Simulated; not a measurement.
Energy profile

The step: CH₄O₂Zn ([CH3][O][Zn][OH]) → ZnH₂O ([OH][ZnH]) + CH₂O ([CH2][O]); bonds formed: Zn1–H4; bonds broken: Zn1–O2, C3–H4 (atoms numbered as in the saddle structure below).

```
8
angstrom
Zn 0.0798 -0.1169 0.8735
O 0.5308 -0.4320 -1.1187
C -0.3916 0.4314 -1.2497
H -0.9998 0.9276 0.2180
O 0.8241 -0.8913 2.2968
H -1.4010 0.1252 -1.5639
H -0.1472 1.4750 -1.4996
H 1.5049 -1.5191 2.0434
```

Electronic energies by CCSD(T) at an estimated basis limit (MP2 extrapolated from triple and quadruple zeta, plus CCSD(T) − MP2 in triple zeta), on PBE0-D4/def2-TZVP structures; CH4O2Zn, singlet; no counterpoise correction. Computed with an electronic-structure code (basis: def2-TZVPP and def2-QZVPP); correlated methods freeze the cores. The 3s and 3p shells of Cu and Zn are frozen; filled d shells are correlated. Extrapolation: Hartree–Fock as exp(−7.88 √X), correlation as X^−2.97.

Task: Give the profile in eV, counted from the start structure. (An estimate is asked for; the value comes from the calculation.)

Result: The calculation gives:
```json
{"point": "start structure", "eV": "0.000"}
{"point": "saddle", "eV": "1.789"}
{"point": "end structure", "eV": "0.990"}
{"point": "separated: ZnH2O (linked as [OH][ZnH]; Zn1, H4, O5, H8; singlet) + CH2O (linked as [CH2][O]; O2, C3, H6, H7; singlet)", "eV": "1.319"}
```

The T1 diagnostic stays at or below 0.019.

Such eliminations are a main way in which metal alkyl precursors decompose in metal-organic vapour deposition.

For scale, one of the runs: CCSD(T)/def2-TZVPP, 213 basis functions, launched by `dft run in.yaml --threads 4 --pin off --events-out ev --progress --plain --max-ram 9574MiB`. Hardware: 4 CPU threads of a Oxide Virtual Turin-like, shared host. Wall time 68 s; peak host memory 3.2 GiB.
